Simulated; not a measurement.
The numbers below are computed, except where a source is named.
Correlation energies from several functionals, in hartree. Species: Ac+ [Rn] 7s2; Lu+ [Xe] 4f14 6s2. Code: a radial shooting solver on a logarithmic mesh with Libxc functionals. Model: non-relativistic Kohn-Sham, LDA (Slater exchange, Perdew-Wang correlation), spin-polarised, spherical densities, point nucleus. Every spin shell is full or empty, so the densities are truly spherical. Functionals are evaluated on that one density, not self-consistently.

functional      Ac+      Lu+
PW92        -9.2526  -7.1835
PZ          -9.2642  -7.1877
Wigner      -4.7475  -3.7783
Chachiyo    -9.1554  -7.1019
P86         -6.1489  -4.6957
PW91        -5.8590  -4.4774
AM05        -8.7299  -6.7482
OP (B88)    -4.6909  -3.6786
TPSS        -5.4600  -4.1654
r2SCAN      -5.5333  -4.2540
Tao-Mo      -5.3448  -4.0666

Timing: of two timed runs behind this, the shorter needed 0.43 s of wall time and the longer 0.46 s, on one thread (processor not recorded).
